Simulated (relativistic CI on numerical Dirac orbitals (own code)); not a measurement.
Forbidden transitions in Ds73+

Calculated at this level of theory: Dirac-Coulomb-Breit CI, orbitals from a KLI potential per configuration, QED by a radiative potential, unscaled Slater integrals (own radial code, finite nucleus).

Configuration list (outside the closed core [Ar] 3d10): 4s²4p⁶4d, 4s²4p⁶4f, 4s²4p⁵4d², 4s²4p⁵4d4f, 4s4p⁶4d², 4s4p⁶4d4f, 4s²4p⁶5s, 4s²4p⁶5p, 4p⁶4d³, 4p⁵4d⁴, 4p⁵4d³4f, 4s4p⁶4f², 4s4p⁵4f³, 4p⁶4f³. Double excitations out of closed p, d and f shells are left out; levels of such configurations are missing from the list, as are those of other unlisted configurations, and high levels can miss mixing partners.

```tsv
λ vac (nm)	Lower	Upper	Type	A (s⁻¹)	log gf
0.80005	4s²4p⁶4d ²D3/2 [1]	4s²4p⁶5s ²S1/2 [135]	E2	2.86e+10	-3.26
0.88567	4s²4p⁶4d ²D5/2 [2]	4s²4p⁶5s ²S1/2 [135]	E2	3.51e+10	-3.08
1.4740	4s²4p⁵4d² ⁴D°5/2 [8]	4s²4p⁵4d² ⁴P°1/2 [114]	E2	4.64e+08	-4.52
1.4783	4s²4p⁵4d² ⁴G°11/2 [25]	4s²4p⁵4d² ²G°9/2 [123]	E2	3.58e+08	-3.93
1.4783	4s²4p⁵4d² ⁴G°11/2 [25]	4s²4p⁵4d² ²G°9/2 [123]	M1	2.73e+09	-3.05
1.4798	4s²4p⁵4d² ²D°5/2 [26]	4s²4p⁵4d² ²F°5/2 [125]	E2	4.50e+08	-4.05
1.4798	4s²4p⁵4d² ²D°5/2 [26]	4s²4p⁵4d² ²F°5/2 [125]	M1	8.47e+08	-3.78
1.4865	4s²4p⁵4d² ²D°5/2 [26]	4s²4p⁵4d² ²P°3/2 [124]	M1	1.11e+09	-3.83
1.4897	4s²4p⁵4d² ²H°11/2 [13]	4s²4p⁵4d² ²H°9/2 [115]	E2	3.52e+08	-3.93
1.4897	4s²4p⁵4d² ²H°11/2 [13]	4s²4p⁵4d² ²H°9/2 [115]	M1	2.70e+09	-3.05
1.4936	4s²4p⁵4d² ²F°7/2 [28]	4s²4p⁵4d² ²F°5/2 [125]	E2	4.37e+08	-4.06
1.4936	4s²4p⁵4d² ²F°7/2 [28]	4s²4p⁵4d² ²F°5/2 [125]	M1	2.88e+09	-3.24
1.4936	4s²4p⁵4d² ⁴F°9/2 [27]	4s²4p⁵4d² ²G°9/2 [123]	E2	5.21e+08	-3.76
1.4936	4s²4p⁵4d² ⁴F°9/2 [27]	4s²4p⁵4d² ²G°9/2 [123]	M1	1.33e+09	-3.35
1.4938	4s²4p⁵4d² ⁴D°3/2 [11]	4s²4p⁵4d² ⁴P°1/2 [114]	M1	2.53e+08	-4.77
1.4939	4s²4p⁵4d² ⁴G°9/2 [9]	4s²4p⁵4d² ⁴G°7/2 [111]	M1	2.19e+09	-3.23
1.4947	4s²4p⁵4d² ⁴P°5/2 [12]	4s²4p⁵4d² ⁴P°1/2 [114]	E2	2.34e+08	-4.81
1.4986	4s²4p⁵4d² ²P°1/2 [29]	4s²4p⁵4d² ²F°5/2 [125]	E2	3.02e+08	-4.21
1.5003	4s²4p⁵4d² ²F°7/2 [28]	4s²4p⁵4d² ²P°3/2 [124]	E2	1.20e+09	-3.79
1.5031	4s²4p⁵4d² ²P°3/2 [30]	4s²4p⁵4d² ²P°1/2 [126]	E2	1.38e+09	-4.03
1.5031	4s²4p⁵4d² ²P°3/2 [30]	4s²4p⁵4d² ²P°1/2 [126]	M1	3.25e+09	-3.66
1.5054	4s²4p⁵4d² ²P°1/2 [29]	4s²4p⁵4d² ²P°3/2 [124]	M1	1.12e+09	-3.82
1.5068	4s²4p⁵4d² ²S°1/2 [15]	4s²4p⁵4d² ⁴P°1/2 [114]	M1	8.75e+08	-4.22
1.5077	4s²4p⁵4d² ²G°7/2 [16]	4s²4p⁵4d² ²H°9/2 [115]	M1	2.79e+08	-4.02
1.5077	4s²4p⁵4d² ²G°7/2 [16]	4s²4p⁵4d² ²H°9/2 [115]	E2	3.21e+08	-3.96
1.5156	4s²4p⁵4d² ²G°9/2 [19]	4s²4p⁵4d² ²H°9/2 [115]	E2	4.68e+08	-3.79
1.5156	4s²4p⁵4d² ²G°9/2 [19]	4s²4p⁵4d² ²H°9/2 [115]	M1	1.27e+09	-3.36
1.5162	4s²4p⁵4d² ⁴D°5/2 [17]	4s²4p⁵4d² ⁴P°1/2 [114]	E2	8.19e+08	-4.25
1.5215	4s²4p⁵4d² ⁴S°3/2 [18]	4s²4p⁵4d² ⁴P°1/2 [114]	E2	2.92e+08	-4.69
1.5215	4s²4p⁵4d² ⁴S°3/2 [18]	4s²4p⁵4d² ⁴P°1/2 [114]	M1	1.94e+09	-3.87
1.5360	4s²4p⁵4d² ²P°3/2 [32]	4s²4p⁵4d² ²P°1/2 [126]	M1	1.22e+09	-4.06
1.5378	4s²4p⁵4d² ²P°3/2 [30]	4s²4p⁵4d² ²P°3/2 [124]	M1	4.74e+08	-4.17
1.5440	4s²4p⁵4d² ²F°7/2 [31]	4s²4p⁵4d² ²G°9/2 [123]	M1	4.28e+08	-3.82
1.5440	4s²4p⁵4d² ²F°7/2 [31]	4s²4p⁵4d² ²G°9/2 [123]	E2	4.43e+08	-3.80
1.5567	4s²4p⁵4d² ²F°7/2 [31]	4s²4p⁵4d² ⁴D°7/2 [122]	M1	1.52e+09	-3.36
1.5648	4s²4p⁵4d² ²P°3/2 [32]	4s²4p⁵4d² ²F°5/2 [125]	E2	3.34e+08	-4.13
1.5680	4s²4p⁵4d² ²D°3/2 [21]	4s²4p⁵4d² ⁴P°1/2 [114]	M1	2.46e+08	-4.74
1.5720	4s²4p⁵4d² ²D°5/2 [33]	4s²4p⁵4d² ²F°5/2 [125]	M1	3.55e+08	-4.10
1.5722	4s²4p⁵4d² ²P°3/2 [32]	4s²4p⁵4d² ²P°3/2 [124]	M1	1.28e+09	-3.72
1.5795	4s²4p⁵4d² ²D°5/2 [33]	4s²4p⁵4d² ²P°3/2 [124]	M1	4.64e+08	-4.16
1.5814	4s²4p⁵4d² ²D°5/2 [33]	4s²4p⁵4d² ²G°9/2 [123]	E2	2.80e+08	-3.98
1.5850	4s²4p⁵4d² ²P°1/2 [22]	4s²4p⁵4d² ⁴P°1/2 [114]	M1	1.07e+09	-4.09
8.2760	4s²4p⁶4d ²D3/2 [1]	4s²4p⁶4d ²D5/2 [2]	M1	1.86e+07	-3.94
8.3225	4s²4p⁵4d² ⁴G°9/2 [9]	4s²4p⁵4d² ⁴G°11/2 [25]	M1	2.46e+07	-3.51
8.7914	4s²4p⁵4d² ²G°7/2 [6]	4s²4p⁵4d² ⁴G°9/2 [9]	M1	2.55e+07	-3.53
```

Terms are leading LS components. Brackets give the number of a level in order of energy, since labels repeat. The list gives strong lines, with weight on those to low levels, among the lowest 200 of 2140 levels, so that lines to higher ones, which can be the strongest, are missing. Levels whose partners in the same complex of configurations lie outside the list can be far off, and so can their lines. Rates are taken at the computed energies, electric ones in the length gauge.

At this charge energies of transitions that change n are usually good to better than 1 %, and those within a shell (Δn = 0) to a few per cent.

LS names give the leading component of a level, which can be under half, so a name can repeat, a term be missing and a line seem to break the LS rules.

The calculation behind this took 2.5 s of wall time on one thread of Arm Neoverse N1. The host was shared, so the time is rough.
